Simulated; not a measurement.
C₂H₄FGaO. Total charge 0; spin multiplicity 1. The bonds changed during the relaxation, so this is another structure than the one it started from.

```xyz
9

O     1.2796    0.2702   -0.8160
C     0.5470    0.2061    0.3117
Ga   -2.0621   -0.0297   -0.7803
C     0.0870   -0.9516    0.7992
F     0.3291   -2.1163    0.1979
H     1.0957    1.1138   -1.2448
H     0.3657    1.1131    0.8770
H    -1.2435    1.4305   -1.1069
H    -0.3984   -1.0361    1.7621
```

(1) What are the harmonic wavenumbers in cm⁻¹ at PBE0-D4/def2-TZVP (finite differences of forces, unscaled)? (Best estimate.)

(2) Is this a minimum?

(3) Give the ideal-gas thermochemistry at 298.15 K and 1 bar (rigid rotor, harmonic oscillator; point group C1, symmetry number 1).

Answers

(1) Computed: 54, 76, 162, 186, 243, 430, 531, 566, 758, 796, 886, 1041, 1170, 1264, 1307, 1420, 1487, 1746, 3204, 3244, 3818.

(2) Yes, all 21 modes are real.

(3) Zero-point energy 145.9 kJ/mol; H(298) − E = 167.1 kJ/mol; entropy 361.3 J/(mol·K), of which translation 169.8, rotation 116.1, vibration 75.4; G(298) − E = 59.3 kJ/mol. Modes under 100 cm⁻¹ are hindered rotations or soft bends, so the harmonic entropy is rough.

Wall times of runs on this molecule (9 atoms): PBE0-D4/def2-TZVP relaxation, 22 s; PBE0-D4/def2-TZVP vibrational analysis, 73 s. They ran on 4 threads of Intel Xeon 6975P-C. The hosts were shared, so the times are rough. The program was a development build.
